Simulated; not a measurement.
Cost against result

Saddle point of C₂H₈SSi, singlet (C₂H₈SSi (C[SiH](C)S) → C₂H₆SSi (C[Si](C)=S) + H₂; bonds formed: H2–H4; bonds broken: Si1–H2, S3–H4), PBE0-D4/def2-TZVP structure:

```json
{"atom": "Si1", "x (Å)": "0.0420", "y (Å)": "-0.3164", "z (Å)": "-0.3879"}
{"atom": "H2", "x (Å)": "-0.6414", "y (Å)": "0.8769", "z (Å)": "-1.4156"}
{"atom": "S3", "x (Å)": "0.2508", "y (Å)": "-1.6572", "z (Å)": "-1.8908"}
{"atom": "H4", "x (Å)": "-0.4395", "y (Å)": "0.0803", "z (Å)": "-1.9379"}
{"atom": "C5", "x (Å)": "1.4959", "y (Å)": "0.6366", "z (Å)": "0.2569"}
{"atom": "C6", "x (Å)": "-1.3288", "y (Å)": "-0.4682", "z (Å)": "0.8513"}
{"atom": "H7", "x (Å)": "2.0695", "y (Å)": "-0.0299", "z (Å)": "0.9107"}
{"atom": "H8", "x (Å)": "2.1516", "y (Å)": "0.9383", "z (Å)": "-0.5610"}
{"atom": "H9", "x (Å)": "1.1984", "y (Å)": "1.5132", "z (Å)": "0.8366"}
{"atom": "H10", "x (Å)": "-1.0430", "y (Å)": "-1.2405", "z (Å)": "1.5742"}
{"atom": "H11", "x (Å)": "-2.2503", "y (Å)": "-0.7953", "z (Å)": "0.3679"}
{"atom": "H12", "x (Å)": "-1.5054", "y (Å)": "0.4621", "z (Å)": "1.3957"}
```

Barriers are electronic and count from the start structure reached by relaxing down the imaginary mode.

Basis: as named in each row; cores frozen in the correlated methods. B3LYP uses VWN-RPA correlation. Extrapolation: Hartree–Fock as exp(−7.88 √X), correlation as X^−2.97.

Times are rough, for one single point on 4 threads of a shared host (Arm Neoverse V1).

The estimate by CCSD(T) at an estimated basis limit (MP2 extrapolated from triple and quadruple zeta, plus CCSD(T) − MP2 in triple zeta) is 2.129 eV.

| method | basis | time (s) | barrier (eV) | method less estimate |
| --- | --- | --- | --- | --- |
| HF | STO-3G | under 1 | 6.252 | 4.123 |
| PBE-D4 | STO-3G | under 1 | 4.768 | 2.639 |
| SPW92 | def2-SVP | under 1 | 1.749 | -0.380 |
| B3LYP-D4 | 6-31G | under 1 | 2.652 | 0.524 |
| PBE-D4 | def2-SVP | under 1 | 1.890 | -0.239 |
| PBE0-D4 | def2-SVP | under 1 | 2.075 | -0.054 |
| SPW92 | def2-TZVPP | 1 | 1.670 | -0.459 |
| PBE-D4 | def2-TZVPP | 2 | 1.808 | -0.321 |
| BLYP-D4 | def2-TZVPP | 2 | 1.953 | -0.175 |
| B3LYP-D4 | def2-TZVPP | 3 | 2.084 | -0.045 |
| BHLYP-D4 | def2-TZVPP | 3 | 2.296 | 0.168 |
| PBE0-D4 | def2-TZVPP | 3 | 1.985 | -0.144 |
| CCSD(T) | def2-SVP | 3 | 2.408 | 0.279 |
| CAM-B3LYP-D4 | def2-TZVPP | 3 | 2.195 | 0.066 |
| wB97M-V | def2-SVP | 4 | 2.223 | 0.094 |
| r2SCAN-D4 | def2-TZVPP | 4 | 1.906 | -0.223 |
| r2SCAN0-D4 | def2-TZVPP | 4 | 2.035 | -0.094 |
| RPA on PBE | def2-TZVPP | 5 | 2.218 | 0.089 |
| B2PLYP | def2-TZVPP | 6 | 2.118 | -0.010 |
| PBE-QIDH | def2-TZVPP | 6 | 2.110 | -0.019 |
| wB97X-V | def2-TZVPP | 8 | 2.215 | 0.087 |
| wB97M-V | def2-TZVPP | 8 | 2.143 | 0.014 |
| B97M-V | def2-TZVPP | 10 | 1.917 | -0.212 |
| MP2 | def2-QZVPP | 22 | 2.062 | -0.066 |
| CCSD(T) | def2-TZVPP | 110 | 2.193 | 0.064 |

All methods are single points on the PBE0-D4 structures.

T1 diagnostic: at most 0.015.
